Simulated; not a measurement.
The rutherfordium ion Rf3+, configuration [Rn] 5f14 7s1 (the NIST ground configuration).

All-electron calculation, Dirac Kohn-Sham, PBE, spin-unpolarised, spherical densities, finite nucleus; Fermi nuclear charge, rms radius 5.95 fm (estimated from 0.836 A^(1/3) + 0.57 fm). Program: a radial shooting solver on a logarithmic mesh with Libxc functionals.

Energy parts (eV):
| part | energy |
|---|---|
| total | -1053390.48 |
| kinetic | 1397393.08 |
| electron-nucleus | -2816518.31 |
| Hartree | 382194.81 |
| exchange-correlation | -16460.06 |

Orbitals (lengths in bohr, moments of r in powers of bohr; r(90%) holds 90 % of the orbital's charge):
[
 {"orbital": "1s1/2", "occ.": "2", "eigenvalue (eV)": "-157149.4", "<r>": "0.01125", "r(90%)": "0.0212", "<1/r>": "155.8", "small-component weight": "1.71e-01"},
 {"orbital": "2s1/2", "occ.": "2", "eigenvalue (eV)": "-30853.24", "<r>": "0.04625", "r(90%)": "0.0741", "<1/r>": "40.68", "small-component weight": "4.13e-02"},
 {"orbital": "2p1/2", "occ.": "2", "eigenvalue (eV)": "-29943.91", "<r>": "0.03662", "r(90%)": "0.0632", "<1/r>": "40.87", "small-component weight": "4.17e-02"},
 {"orbital": "2p3/2", "occ.": "4", "eigenvalue (eV)": "-22752.31", "<r>": "0.04863", "r(90%)": "0.0792", "<1/r>": "26.31", "small-component weight": "3.32e-02"},
 {"orbital": "3s1/2", "occ.": "2", "eigenvalue (eV)": "-8102.252", "<r>": "0.1214", "r(90%)": "0.180", "<1/r>": "14.53", "small-component weight": "1.44e-02"},
 {"orbital": "3p1/2", "occ.": "2", "eigenvalue (eV)": "-7670.708", "<r>": "0.1130", "r(90%)": "0.172", "<1/r>": "14.48", "small-component weight": "1.44e-02"},
 {"orbital": "3p3/2", "occ.": "4", "eigenvalue (eV)": "-5961.661", "<r>": "0.1344", "r(90%)": "0.202", "<1/r>": "10.61", "small-component weight": "1.19e-02"},
 {"orbital": "3d3/2", "occ.": "4", "eigenvalue (eV)": "-5284.687", "<r>": "0.1151", "r(90%)": "0.179", "<1/r>": "10.51", "small-component weight": "1.18e-02"},
 {"orbital": "3d5/2", "occ.": "6", "eigenvalue (eV)": "-4967.207", "<r>": "0.1211", "r(90%)": "0.187", "<1/r>": "9.848", "small-component weight": "1.12e-02"},
 {"orbital": "4s1/2", "occ.": "2", "eigenvalue (eV)": "-2227.731", "<r>": "0.2612", "r(90%)": "0.374", "<1/r>": "6.222", "small-component weight": "5.48e-03"},
 {"orbital": "4p1/2", "occ.": "2", "eigenvalue (eV)": "-2022.893", "<r>": "0.2575", "r(90%)": "0.374", "<1/r>": "6.125", "small-component weight": "5.40e-03"},
 {"orbital": "4p3/2", "occ.": "4", "eigenvalue (eV)": "-1550.875", "<r>": "0.2977", "r(90%)": "0.429", "<1/r>": "4.803", "small-component weight": "4.42e-03"},
 {"orbital": "4d3/2", "occ.": "4", "eigenvalue (eV)": "-1229.308", "<r>": "0.2903", "r(90%)": "0.429", "<1/r>": "4.632", "small-component weight": "4.20e-03"},
 {"orbital": "4d5/2", "occ.": "6", "eigenvalue (eV)": "-1147.631", "<r>": "0.3016", "r(90%)": "0.444", "<1/r>": "4.396", "small-component weight": "3.98e-03"},
 {"orbital": "4f5/2", "occ.": "6", "eigenvalue (eV)": "-724.0193", "<r>": "0.2826", "r(90%)": "0.433", "<1/r>": "4.168", "small-component weight": "3.63e-03"},
 {"orbital": "4f7/2", "occ.": "8", "eigenvalue (eV)": "-700.8123", "<r>": "0.2879", "r(90%)": "0.440", "<1/r>": "4.080", "small-component weight": "3.54e-03"},
 {"orbital": "5s1/2", "occ.": "2", "eigenvalue (eV)": "-548.5910", "<r>": "0.5261", "r(90%)": "0.741", "<1/r>": "2.844", "small-component weight": "1.96e-03"},
 {"orbital": "5p1/2", "occ.": "2", "eigenvalue (eV)": "-461.5065", "<r>": "0.5391", "r(90%)": "0.766", "<1/r>": "2.735", "small-component weight": "1.86e-03"},
 {"orbital": "5p3/2", "occ.": "4", "eigenvalue (eV)": "-335.0905", "<r>": "0.6224", "r(90%)": "0.884", "<1/r>": "2.222", "small-component weight": "1.47e-03"},
 {"orbital": "5d3/2", "occ.": "4", "eigenvalue (eV)": "-207.9393", "<r>": "0.6732", "r(90%)": "0.976", "<1/r>": "2.006", "small-component weight": "1.24e-03"},
 {"orbital": "5d5/2", "occ.": "6", "eigenvalue (eV)": "-189.4814", "<r>": "0.7008", "r(90%)": "1.02", "<1/r>": "1.908", "small-component weight": "1.16e-03"},
 {"orbital": "6s1/2", "occ.": "2", "eigenvalue (eV)": "-104.9313", "<r>": "1.141", "r(90%)": "1.62", "<1/r>": "1.194", "small-component weight": "4.93e-04"},
 {"orbital": "6p1/2", "occ.": "2", "eigenvalue (eV)": "-77.6652", "<r>": "1.251", "r(90%)": "1.80", "<1/r>": "1.074", "small-component weight": "4.07e-04"},
 {"orbital": "6p3/2", "occ.": "4", "eigenvalue (eV)": "-56.7180", "<r>": "1.504", "r(90%)": "2.16", "<1/r>": "0.8588", "small-component weight": "2.79e-04"},
 {"orbital": "5f5/2", "occ.": "6", "eigenvalue (eV)": "-47.1525", "<r>": "0.9221", "r(90%)": "1.44", "<1/r>": "1.432", "small-component weight": "6.95e-04"},
 {"orbital": "5f7/2", "occ.": "8", "eigenvalue (eV)": "-44.1492", "<r>": "0.9498", "r(90%)": "1.49", "<1/r>": "1.390", "small-component weight": "6.61e-04"},
 {"orbital": "7s1/2", "occ.": "1", "eigenvalue (eV)": "-27.9326", "<r>": "2.712", "r(90%)": "3.84", "<1/r>": "0.4695", "small-component weight": "9.07e-05"}
]

The highest occupied level is 7s1/2 at -27.933 eV. The electron density at the nucleus is 1.719e+07 e/bohr^3. For comparison, the ionisation energy in NIST's Atomic Spectra Database is 31.87 eV (theoretical). In exact Kohn-Sham theory the highest level is minus the ionisation energy, but local and semilocal functionals leave it too shallow, through self-interaction and a potential that decays too fast; potentials with the right tail come closer.

Beside tabulated values, note that spin-unpolarised runs miss the spin-polarisation part of the exchange energy of open shells.

Time and hardware: the calculation behind this took 0.26 s of wall time on one thread (processor not recorded).
